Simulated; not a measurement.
The numbers below are computed, except where a source is named.
All-electron atom: the protactinium ion Pa4+ in [Rn] 5f1. Code: a radial shooting solver on a logarithmic mesh with Libxc functionals. Model: Dirac Kohn-Sham, PBE, spin-unpolarised, spherical densities, finite nucleus; open shells fill j = l - 1/2 first; Fermi nuclear charge, rms radius 5.6995 fm.

Radial electron density D(r) = 4 pi r^2 rho(r):

r (bohr)  D(r) (e/bohr)
0.001539          37.51
0.002069          53.08
0.002782          72.63
0.00374           95.03
0.004988          116.7
0.006707          133.9
0.009017          140.4
0.01203           134.9
0.01617           124.8
0.02174           126.7
0.029             149.1
0.03898           173.7
0.05241           166.7
0.07047           142.8
0.09398           153.9
0.1264            168.6
0.1699            125.2
0.2266            105.3
0.3046            121.5
0.4096            81.60
0.5463            43.85
0.7345            35.13
0.9875            21.11
1.328             11.59
1.771             6.934
2.381             2.322
3.201            0.3170
4.269           0.01536
5.739         0.0001634

D(r) has 4 maxima, at r = 0.00902, 0.0429, 0.119, 0.297 bohr, and minima at 0.0184, 0.0757, 0.213 bohr, inside which lie 2.07, 10.95, 30.18 electrons.

Time and hardware: the calculation behind this needed 0.24 s of wall time on one thread (processor not recorded).
